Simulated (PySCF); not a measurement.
Here is a job for PySCF.
```python
from pyscf import gto, scf, dft

mol = gto.M(
    atom='''
Si    1.57720490   -0.21844012    0.33719565
N    -0.03462093   -0.41558879   -0.33441382
Si   -1.55864659    0.44121370   -0.15793536
H     2.43384184   -0.15398708   -0.86251371
H     1.53144398    0.95247478    1.19537894
H     1.82435616   -1.52111277    0.98754272
H    -0.10026846   -1.20362026   -0.96852287
H    -2.49882484   -0.62606735    0.23482359
H    -1.88220977    0.82663940   -1.54636792
H    -1.32580884    1.51596464    0.79091202
''',
    basis='3-21g',
    charge=1,
    spin=1,
    verbose=4,
    symmetry=True,
)

mf = dft.UKS(mol)
mf.xc = 'pbe'
mf.kernel()
mf.analyze()
```

Question: What does this run give for the HOMO energy, <S^2>, total energy, nuclear repulsion energy, number of basis functions?

Answer: 
The HOMO energy comes out as -12.83 eV. The <S^2> is 0.753, the total energy is -633.8512 Eh and the nuclear repulsion energy comes out as 155.0416 Eh. The number of basis functions is 49.

These values belong to the state on which the SCF converged, which isn't shown to be the lowest.
